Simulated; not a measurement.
Isolated molecules relaxed with PBE0-D4/def2-TZVP; ΔE leaves out vibrations. CBS: MP2 limit from def2 TZ/QZ plus the TZ coupled-cluster correction, frozen cores. This one scheme is used for every species. Functionals use def2-TZVPP. B3LYP here is the variant with VWN-RPA as its local correlation; programs differ in this. HSE06 is defined as in plane-wave codes. One conformer a species, not always the lowest.

`[AlH2][CH2][SiH2][SiH3]` + `N[SiH2][SiH3]` → `[SiH3][SiH2]N[SiH2][SiH3]` + `[CH3][AlH2]`  (ligand exchange at the Si–C bond)

`[AlH2][CH2][SiH2][SiH3]`:

```xyz
13

Al   -1.151    0.434   -1.275
C     0.212   -0.992   -1.127
Si    0.590   -1.142    0.689
Si    0.453    1.111    1.323
H    -0.961    1.622   -2.313
H    -2.554    0.176   -0.570
H     1.112   -0.702   -1.677
H    -0.144   -1.944   -1.533
H     1.903   -1.737    1.067
H    -0.482   -1.877    1.413
H     1.689    1.905    1.095
H    -0.517    1.666    0.279
H    -0.148    1.481    2.630
```

`N[SiH2][SiH3]`:

Cartesian coordinates in Å:
```
N -1.657 -0.677 0.011
Si 0.018 -0.792 -0.384
Si 1.071 1.205 0.234
H -1.931 -0.388 0.936
H -2.301 -1.361 -0.352
H 0.115 -1.005 -1.854
H 0.758 -1.924 0.258
H 0.807 1.499 1.672
H 0.575 2.353 -0.571
H 2.544 1.091 0.049
```

`[SiH3][SiH2]N[SiH2][SiH3]`:

Z-matrix (Å, degrees):
```
Si
Si 1 2.343
H 1 1.489 2 110.9
H 1 1.488 2 110.7 3 121.1
H 1 1.491 2 109.7 3 -119.6
N 2 1.729 1 110.5 3 174.2
H 2 1.493 1 108.8 3 49.5
H 2 1.488 1 110.4 3 -67.9
Si 6 1.732 2 129.3 1 137.9
H 6 1.011 2 115.4 1 -48.5
Si 9 2.342 6 111.6 2 -15.6
H 9 1.494 6 112.1 2 106.0
H 9 1.491 6 109.5 2 -136.4
H 11 1.487 9 112.1 6 65.8
H 11 1.490 9 107.0 6 -175.6
H 11 1.487 9 111.8 6 -56.8
```

`[CH3][AlH2]`:

Z-matrix (Å, degrees):
```
C
Al 1 1.950
H 1 1.093 2 112.5
H 1 1.093 2 112.6 3 123.1
H 1 1.097 2 109.5 3 -118.4
H 2 1.590 1 120.6 3 29.8
H 2 1.590 1 120.6 3 -151.5
```

Q: Is it downhill or uphill in electronic energy at CCSD(T)/CBS, and by how much? (An estimate is asked.)

A: The calculation gave: Downhill: ΔE = -8.7 kcal/mol.

Q: What do these levels give: PBE0-D4, r2SCANh-D4, r2SCAN0-D4, ωB97X-V, PBE-QIDH, PBE, r2SCAN, B3LYP, HSE06, LC-ωPBE, SCS-MP2/def2-QZVPP, MP2/CBS(def2)? (An estimate is asked.)

A: Computed: PBE0-D4 -6.6, r2SCANh-D4 -7.4, r2SCAN0-D4 -7.6, ωB97X-V -8.7, PBE-QIDH -7.6, PBE -5.9, r2SCAN -7.0, B3LYP -10.2, HSE06 -6.5, LC-ωPBE -7.4, SCS-MP2/def2-QZVPP -10.2, MP2/CBS(def2) -8.8 kcal/mol.

Largest T1 diagnostic among the species: 0.013.

At CCSD(T), def2-SVP lies −1.6 kcal/mol from the extrapolated value and def2-TZVPP −0.3 kcal/mol. Leaving LDA and LC-ωPBE aside and taking each functional with its dispersion term where it has one, the values, not all of them listed here, spread over 5.1 kcal/mol, from BHLYP-D4 to PBE-D4. LDA lies +2.0 kcal/mol from PBE without D4.

Wall times of runs on species here (7 to 16 atoms): CCSD(T)/def2-SVP single point (4 runs), 0.55 to 4.8 s each on 2 to 4 threads, plus one NVIDIA H100 GPU for one of the runs; BHLYP-D4/def2-TZVPP single point (4 runs), 1.2 to 7 s each on 2 to 4 threads, plus one NVIDIA H100 GPU for one of the runs; CCSD(T)/def2-TZVPP single point (4 runs), 6 s to 2.3 min each on 2 to 4 threads, plus one NVIDIA H100 GPU for 2 of the runs; CCSD(T)/def2-QZVPP single point (2 runs), 20 s to 6.2 min each on 2 threads, plus one NVIDIA H100 GPU for one of the runs. They ran on AMD EPYC 7R13 or Arm Neoverse V1 (where recorded). Some hosts and some GPUs were shared with other jobs. The program was a development build.
